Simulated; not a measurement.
Ionisation ladder of einsteinium, from Es to Es4+. Each ion is in the ground configuration listed by NIST, and IE = E(next ion) - E(this ion). All-electron calculation, Dirac Kohn-Sham, LDA (Slater exchange, Perdew-Wang correlation), spin-unpolarised, spherical densities, point nucleus; open shells fill j = l - 1/2 first. Program: a radial shooting solver on a logarithmic mesh with Libxc functionals.

Es: configuration [Rn] 5f11 7s2; E (hartree) -33990.4986; IE, Delta-SCF (eV) 6.943; -e(HOMO) (eV) 3.644; HOMO 5f7/2; <r> HOMO (bohr) 1.20; IE, NIST (eV) 6.368; kind exp.; error (eV) +0.575
Es+: configuration [Rn] 5f11 7s1; E (hartree) -33990.2435; IE, Delta-SCF (eV) 12.748; -e(HOMO) (eV) 9.776; HOMO 7s1/2; <r> HOMO (bohr) 3.50; IE, NIST (eV) 12.2; kind semi-emp.; error (eV) +0.548
Es2+: configuration [Rn] 5f11; E (hartree) -33989.7750; IE, Delta-SCF (eV) 25.325; -e(HOMO) (eV) 18.159; HOMO 5f7/2; <r> HOMO (bohr) 1.17; IE, NIST (eV) 22.7; kind semi-emp.; error (eV) +2.625
Es3+: configuration [Rn] 5f10; E (hartree) -33988.8443; IE, Delta-SCF (eV) 40.767; -e(HOMO) (eV) 32.787; HOMO 5f7/2; <r> HOMO (bohr) 1.11; IE, NIST (eV) 38.8; kind semi-emp.; error (eV) +1.967
Es4+: configuration [Rn] 5f9; E (hartree) -33987.3462; IE, Delta-SCF (eV) 57.622; -e(HOMO) (eV) 48.980; HOMO 5f7/2; <r> HOMO (bohr) 1.07; IE, NIST (eV) 54; kind theory; error (eV) +3.522

Reference values: NIST Atomic Spectra Database (exp. = measured, semi-emp. = semi-empirical, theory = theoretical value adopted there). Errors are taken from the NIST values before rounding. The ionisation energy per charge of the ion left behind rises most, in proportion, at Es2+ ([Rn] 5f11), from 6.374 to 8.442 eV. Against the entries that are not theoretical the mean signed error is +7.5 % and the largest +11.6 %. Spin polarisation and multiplet splitting are left out, so open shells lie too high by an amount that depends on their filling.

Beside tabulated values, note that spin-unpolarised runs miss the spin-polarisation part of the exchange energy of open shells.

Timing: 6 timed runs behind this took 0.36 to 6.2 s of wall time each (median 0.37 s), on one thread (processor not recorded).
